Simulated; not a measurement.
Ca, configuration [Ar] 4s2 (the NIST ground configuration).

Calculated with a radial shooting solver on a logarithmic mesh with Libxc functionals: scalar-relativistic Kohn-Sham, PBE, spin-polarised, spherical densities, point nucleus.

Energy parts (eV):
| part | energy |
|---|---|
| total | -18512.591 |
| kinetic | 18638.410 |
| electron-nucleus | -43966.735 |
| Hartree | 7794.802 |
| exchange-correlation | -979.068 |

Orbitals (lengths in bohr, moments of r in powers of bohr):
orbital  occ.  eigenvalue (eV)      <r>
1s          2        -3949.410  0.07685
2s          2        -414.3708   0.3643
2p          6        -334.7385   0.3278
3s          2         -47.0918    1.156
3p          6         -28.0081    1.271
4s          2          -3.7664    4.020

The highest occupied level is 4s at -3.766 eV. The density falls to 0.001 e/bohr^3 at r = 5.08 bohr. Summed over all electrons, <r^2> = 52.76 bohr^2, which gives a Langevin (diamagnetic) susceptibility term of -41.8 x 10^-6 cm^3/mol.

Run time: the calculation behind this needed 0.19 s of wall time on one thread (processor not recorded).
